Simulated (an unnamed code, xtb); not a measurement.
Relative energies of CH4FGaSe isomers

2 of its isomers, all singlets with charge 0: A = `[CH3][Ga]([F])[SeH]`; B = `C[Se][GaH][F]`.

Shapes, held fixed at every level: PBE0-D4/def2-TZVP. Flexible molecules stand in one conformer, not always the lowest. Programs: unnamed code, xtb 6.7.1.

A:

```xyz
8

C    -0.0970    1.3532   -0.5266
Ga    0.1837   -0.4080    0.2545
F     1.6024   -0.6525    1.2710
Se   -1.0997   -2.3270    0.0670
H    -0.9237    1.3453   -1.2362
H    -0.3149    2.0695    0.2681
H     0.8144    1.6749   -1.0331
H    -0.1653   -3.0555    0.9353
```

B:

```xyz
8

C     0.6663    1.2151   -0.3358
Se   -0.6343    0.7818    1.0715
Ga   -0.9308   -1.4375    0.5702
F     0.0416   -1.9557   -0.8076
H     0.2381    1.9992   -0.9558
H     0.8753    0.3319   -0.9340
H     1.5746    1.5689    0.1463
H    -1.8307   -2.5038    1.2452
```

Electronic energies in kJ/mol, without zero-point or thermal terms.

Task: From chemical knowledge, estimate the order of stability.

Result: A < B in rising energy, over a span of 50 kJ/mol, by CCSD(T)/def2-TZVPP. GFN0-xTB puts B lowest. The B − A difference spans -142.6 to +56.0 kJ/mol over the levels. Relativity is left out for Ga, Se. Outer-core shells of Ga, Se are correlated in most correlated rows, in sets that cover them unevenly. GFN0-xTB strays far from the other rows.

| level | kind | B − A |
| --- | --- | --- |
| GFN0-xTB | semi-empirical | -142.6 |
| SPW92/def2-TZVPP | LDA | +47.9 |
| B3LYP-D4/def2-TZVPP | global hybrid | +46.0 |
| BHLYP-D4/def2-TZVPP | global hybrid | +47.4 |
| wB97M-V/def2-TZVPP | range-separated hybrid | +48.8 |
| B2PLYP/def2-TZVPP | double hybrid | +49.1 |
| MP2/def2-TZVPP | perturbation theory | +51.6 |
| CCSD/def2-SVP | coupled cluster or CI | +56.0 |
| CCSD(T)/def2-TZVPP | coupled cluster or CI | +50.2 |

Run times: PBE0-D4/def2-TZVP vibrational analysis in the unnamed code (2 runs, 8 atoms), 85 s to 2.2 min each on 2 to 4 threads, plus one NVIDIA H100 GPU for one of the runs. The times give a sense of scale. Some hosts and some GPUs were shared, and the unnamed code was a development build.
